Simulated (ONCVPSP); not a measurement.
# Cutoff test, gallium (Ga), ONCV

```
Element                 : gallium (Ga)
Generator               : ONCVPSP 4.0.1
Type                    : optimised norm-conserving Vanderbilt (ONCV)
Functional              : PBE
Relativity              : scalar-relativistic
Frozen core             : [Ne]
Valence charge          : 21
Reference configuration : 3s2 3p6 3d10 4s2 4p1
Partial waves           : 3s+4s: rc 1.10 bohr, ncon 4, nbas 8, qcut 14.1 1/bohr, 2 projectors; 3p+4p: rc 1.05 bohr, ncon 5, nbas 10, qcut 12.1 1/bohr, 2 projectors; 3d: rc 1.30 bohr, ncon 4, nbas 9, qcut 10.2 1/bohr, 1 projector
Local potential         : polynomial inside 1.00 bohr (lpopt 4, dvloc0 4 Ha)
Core correction         : polynomial model core, fcfact 0.25
```

Problem. For each optimised wave give the share of its norm inside rc, the residual kinetic energy above qcut (Ha) and the cutoffs (Ha) for errors of 10, 1, 0.1 and 0.01 mHa per electron.

Solution.

```
wave  norm inside rc  residual KE  10 mHa  1 mHa  0.1 mHa  0.01 mHa
  3s           0.950      3.0e-08    43.7   58.0     69.3      78.7
  4s           0.046      1.2e-08    29.7   50.0     64.5      76.1
  3p           0.902      3.4e-06    43.3   54.1     62.9      69.9
  4p           0.016      2.1e-07    26.6   40.0     51.2      60.9
  3d           0.874      5.8e-04    43.3   49.9    157.5     198.7
```

The occupied waves need 58 Ha and 157 Ha for 1 and 0.1 mHa. 1 of 4 tests not solved or not reliable.

The ONCVPSP run behind this took 5.1 s on one thread (processor not recorded).
